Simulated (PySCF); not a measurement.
Molecule: `[AlH2][Br]`, AlBrH2.

Bonds (- single, = double, # triple, : aromatic): Al1-Br2 2.258 Å. Al1 carries H3, H4.

Geometry PBE0-D3(BJ)/def2-SVP throughout; GIAO in PySCF 2.14.0 with density-fitted response routines, gas phase, one conformer, non-relativistic; equivalent atoms averaged; functional PBE0.

Problem. How do the shifts δ (against AlH4-, HBr, TMS at the same level) depend on the basis set? (ppm; last column core-seconds on 1 thread of an Arm Neoverse N1, shared host)

Solution. 
```tsv
basis set	functions	Al1	Br2	H3/H4	core-s
STO-3G	29	157.8	-181.0	3.39	2.2
pcSseg-0	42	223.6	116.0	6.48	3.4
6-31G	44	183.0	44.7	6.42	3.9
6-31G*	54	162.1	-4.9	5.89	4.6
cc-pVDZ	55	156.3	89.2	5.54	5
def2-SVP	60	166.8	91.8	5.36	4.7
aug-cc-pVDZ	81	151.6	62.5	5.66	6.9
def2-TZVP	97	170.4	91.4	5.56	8.9
cc-pVTZ	105	168.7	91.7	5.41	11
pcSseg-2	134	169.5	89.5	5.33	8.9
pcSseg-3	233	168.8	86.4	5.29	32
```

Problem. Which nucleus moves most, in ppm?

Solution. Br2 (bromine bonded to Al): from -181.0 ppm with STO-3G to 116.0 ppm with pcSseg-0. The smallest spread is 3.10 ppm, at H3/H4.

Problem. Taking the largest basis, pcSseg-3 (233 functions), as the yardstick, rank the others by their worst heavy-atom deviation.

Solution. pcSseg-2 3.1 ppm (134 functions), def2-TZVP 5.0 ppm (97 functions), cc-pVTZ 5.3 ppm (105 functions), def2-SVP 5.4 ppm (60 functions), cc-pVDZ 12.6 ppm (55 functions), aug-cc-pVDZ 23.9 ppm (81 functions), 6-31G 41.7 ppm (44 functions), pcSseg-0 54.8 ppm (42 functions), 6-31G* 91.3 ppm (54 functions), STO-3G 267.4 ppm (29 functions).

Relativistic effects, spin–orbit coupling among them, are left out; they matter for Br and for the light atoms bonded to it.

A small basis that lands close on one nucleus may do so by chance; judge by the trend and by all nuclei.
